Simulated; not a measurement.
Reactions of Ge3H12Si2, SMILES `[SiH3][GeH2][GeH2][SiH2][GeH3]`.

Calculated with an electronic-structure code (gas phase, PBE0-D4/def2-TZVP geometries, no zero-point term in ΔE). CCSD(T)/CBS is the MP2 limit (def2-TZVPP, def2-QZVPP) plus CCSD(T) − MP2 in def2-TZVPP, frozen cores. This one scheme is used for every species. Functionals use def2-TZVPP. Elements past krypton have def2 core potentials. For As, Ge, Sb, Sn outer-core shells are correlated without core-valence functions, which leaves a few kJ/mol of doubt a bond. Scalar relativity is left out up to krypton. Each species was taken in one conformer, which may not be the lowest.

| reaction | PBE-D4 (kJ/mol) |
| --- | --- |
| `[SiH3][GeH2][GeH2][SiH2][GeH3]` + `N[AsH2]` → `N[AsH][SiH3]` + `[GeH3][SiH2][GeH2][GeH3]` | 1 |
| `[SiH3][GeH2][GeH2][SiH2][GeH3]` + `COB(O)F` → `COB(F)O[SiH3]` + `[GeH3][SiH2][GeH2][GeH3]` | -43 |
| `[SiH3][GeH2][GeH2][SiH2][GeH3]` + `[OH][SbH2]` → `[SiH3][O][SbH2]` + `[GeH3][SiH2][GeH2][GeH3]` | -51 |
| `[SiH3][GeH2][GeH2][SiH2][GeH3]` + `C#CO` → `C#C[O][GeH2][SiH3]` + `[GeH3][SiH2][GeH3]` | 15 |
| `[SiH3][GeH2][GeH2][SiH2][GeH3]` + `[NH2][Sn][OH]` → `[NH2][Sn][O][SiH3]` + `[GeH3][SiH2][GeH2][GeH3]` | -63 |
| `[SiH3][GeH2][GeH2][SiH2][GeH3]` + `C[O][AlH][SH]` → `C[O][AlH][S][SiH3]` + `[GeH3][SiH2][GeH2][GeH3]` | -27 |
| `[SiH3][GeH2][GeH2][SiH2][GeH3]` + `[GeH3][GeH3]` → `[SiH3][GeH2][GeH2][GeH3]` + `[GeH3][SiH2][GeH3]` | 3 |
| `[SiH3][GeH2][GeH2][SiH2][GeH3]` + `OC(O)O` → `OC(O)O[SiH3]` + `[GeH3][SiH2][GeH2][GeH3]` | -41 |

Give the CCSD(T)/CBS values in the same order. (Best estimate.)

The calculation gave: 1, -63, -72, 11, -84, -34, 3, -59 kJ/mol.

Largest T1 diagnostic: 0.017, for `[NH2][Sn][OH]`.

Wall times of runs on species here (5 to 17 atoms): PBE-D4/def2-TZVPP single point (19 runs), 0.5 to 6.5 s each on 2 to 4 threads, plus one NVIDIA H100 GPU for 3 of the runs; PBE0-D4/def2-TZVP vibrational analysis (16 runs), 10 s to 5.2 min each on 2 to 4 threads, plus one NVIDIA H100 GPU for 2 of the runs. They ran on various Arm Neoverse and Intel Xeon processors (where recorded). Some hosts and some GPUs were shared with other jobs. The program was a development build.
